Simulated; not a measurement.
Species: CH4Si, SMILES `[CH][SiH3]` (charge 0, multiplicity 3).

**Question.** Give a relaxed geometry from PBE0-D3(BJ)/def2-TZVP.

**Answer.** This is not unique; one that fits is the end point of this relaxation (other conformers can exist; outside a Z-matrix the atoms follow the SMILES, hydrogens last).
Cartesian coordinates (Å) in one orientation:
```xyz
6

C      1.266    -0.138    -0.252
Si    -0.515     0.010     0.022
H      2.319    -0.018    -0.052
H     -0.894    -0.562     1.344
H     -1.239    -0.730    -1.045
H     -0.937     1.438    -0.016
```
